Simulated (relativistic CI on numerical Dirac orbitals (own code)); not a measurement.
**Sensitivity of the levels of Mc LXVI to α and to the nuclear radius**

Computed by Dirac-Coulomb-Breit CI, KLI orbitals optimised for each configuration, derivatives by finite differences, unscaled Slater integrals, QED left out (own radial code, finite nucleus).

CI space (outside the closed core [Ar] 3d10 4p6 4d10): 4s²4f⁴, 4s²4f³5s, 4s²4f²5s², 4s²4f³5p, 4s4f⁵, 4f⁴5s². Levels of other configurations are missing.

With x = (α/α₀)² − 1 an excitation energy changes as ω = ω₀ + qx; K = 2q/ω₀ is the relative enhancement. Terms are leading LS components, so labels can repeat. The field-shift factor is F = δν/δ⟨r²⟩ for the transition from the lowest level.

Lowest level 4s²4f⁴ ³H4.

| Level | ω₀ (cm⁻¹) | q (cm⁻¹) | F (GHz/fm²) |
| --- | --- | --- | --- |
| 4s²4f⁴ ³F2 | 66158 | -1195 | 4.66 |
| 4s²4f⁴ ³P0 | 214468 | 8160 | 21.7 |
| 4s²4f⁴ ⁵I5 | 363230 | 376400 | 177 |
| 4s²4f⁴ ⁵I4 | 398928 | 371100 | 177 |
| 4s²4f⁴ ⁵F1 | 417726 | 377100 | 181 |
| 4s²4f⁴ ³K6 | 422701 | 374600 | 182 |
| 4s²4f⁴ ³L7 | 428229 | 365500 | 180 |
| 4s²4f⁴ ³M8 | 431366 | 358900 | 178 |
| 4s²4f⁴ ³G3 | 434527 | 372900 | 181 |
| 4s²4f⁴ ⁵G2 | 440450 | 374200 | 182 |
| 4s²4f⁴ ³F3 | 450389 | 376500 | 184 |
| 4s²4f⁴ ³P2 | 468014 | 379500 | 187 |
| 4s²4f⁴ ³I5 | 490513 | 372900 | 187 |

At this charge energies of transitions that change n are usually good to better than 1 %, and those within a shell (Δn = 0) to a few per cent.

Task: Which transition from the lowest level has the largest |K|?

Result: 4s²4f⁴ ⁵I5 at 363230 cm⁻¹, K = 2.07.
